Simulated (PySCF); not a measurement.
A homologous series of growing length: n-germane fluoro/fluoro. Isolated molecules, 0 K electronic values unless said otherwise. One relaxed conformer stands for each flexible species; it need not be the lowest. Strings in code marks are SMILES.

The numbers are results of PySCF 2.14.0 with PBE0-D3(BJ)/def2-TZVP // PBE-D3(BJ)/def2-SVP, not measurements. Delta-SCF ions had no search for a lower state. Excitations are Tamm–Dancoff values on a coarser integration grid. The basis has no diffuse functions, so Rydberg states are missing or too high.

```json
[
 {"species": "n = 2 (`[F][GeH2][GeH2][F]` (F–Ge–Ge–F torsion 177°))", "HOMO–LUMO gap (eV)": "7.19", "S1 excitation (TDA) (eV)": "___", "S1–T1 gap (TDA) (eV)": "___", "vertical ionisation energy (Delta-SCF) (eV)": "10.64", "S1 oscillator strength": "0.014"},
 {"species": "n = 3 (`[F][GeH2][GeH2][GeH2][F]` (F–Ge–Ge–Ge torsion 178°, Ge–Ge–Ge–F torsion 178°))", "HOMO–LUMO gap (eV)": "6.85", "S1 excitation (TDA) (eV)": "5.82", "S1–T1 gap (TDA) (eV)": "0.81", "vertical ionisation energy (Delta-SCF) (eV)": "10.08", "S1 oscillator strength": "0.080"},
 {"species": "n = 4 (`[F][GeH2][GeH2][GeH2][GeH2][F]`)", "HOMO–LUMO gap (eV)": "6.57", "S1 excitation (TDA) (eV)": "5.80", "S1–T1 gap (TDA) (eV)": "0.96", "vertical ionisation energy (Delta-SCF) (eV)": "9.54", "S1 oscillator strength": "0.437"},
 {"species": "n = 5 (`[GeH2]([F])[GeH2][GeH2][GeH2][GeH2][F]`)", "HOMO–LUMO gap (eV)": "___", "S1 excitation (TDA) (eV)": "5.49", "S1–T1 gap (TDA) (eV)": "___", "vertical ionisation energy (Delta-SCF) (eV)": "___", "S1 oscillator strength": "0.779"},
 {"species": "n = 7 (`[F][GeH2][GeH2][GeH2][GeH2][GeH2][GeH2][GeH2][F]`)", "HOMO–LUMO gap (eV)": "5.74", "S1 excitation (TDA) (eV)": "5.15", "S1–T1 gap (TDA) (eV)": "___", "vertical ionisation energy (Delta-SCF) (eV)": "___", "S1 oscillator strength": "2.02"},
 {"species": "n = 8 (`[F][GeH2][GeH2][GeH2][GeH2][GeH2][GeH2][GeH2][GeH2][F]`)", "HOMO–LUMO gap (eV)": "5.58", "S1 excitation (TDA) (eV)": "5.00", "S1–T1 gap (TDA) (eV)": "0.73", "vertical ionisation energy (Delta-SCF) (eV)": "8.44", "S1 oscillator strength": "2.55"}
]
```

**Question.** What belongs in the gaps?

**Answer.** 
- n = 2 (`[F][GeH2][GeH2][F]` (F–Ge–Ge–F torsion 177°)), S1 excitation (TDA) (eV): 5.84
- n = 2 (`[F][GeH2][GeH2][F]` (F–Ge–Ge–F torsion 177°)), S1–T1 gap (TDA) (eV): 0.72
- n = 5 (`[GeH2]([F])[GeH2][GeH2][GeH2][GeH2][F]`), HOMO–LUMO gap (eV): 6.18
- n = 5 (`[GeH2]([F])[GeH2][GeH2][GeH2][GeH2][F]`), S1–T1 gap (TDA) (eV): 0.89
- n = 5 (`[GeH2]([F])[GeH2][GeH2][GeH2][GeH2][F]`), vertical ionisation energy (Delta-SCF) (eV): 9.16
- n = 7 (`[F][GeH2][GeH2][GeH2][GeH2][GeH2][GeH2][GeH2][F]`), S1–T1 gap (TDA) (eV): 0.80
- n = 7 (`[F][GeH2][GeH2][GeH2][GeH2][GeH2][GeH2][GeH2][F]`), vertical ionisation energy (Delta-SCF) (eV): 8.63
